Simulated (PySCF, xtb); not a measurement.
Se(Cl)(Et) (C2H5ClSe), SMILES [Se](CC)Cl.

GFN2-xTB run with xtb 6.7.1 at its own geometry gives an orbital gap of 2.97 eV and a dipole moment of 2.41 D.

Coordinates come from a ωB97X-D3(BJ)/def2-SVP optimisation. One conformer was computed; it need not be the lowest.

Question: What does PBE/def2-TZVP (PySCF) give? (Estimate from the structure and the level; the computed values follow.)

Answer: gap 2.44 eV (levels -5.33 and -2.88 eV), dipole 2.27 D.
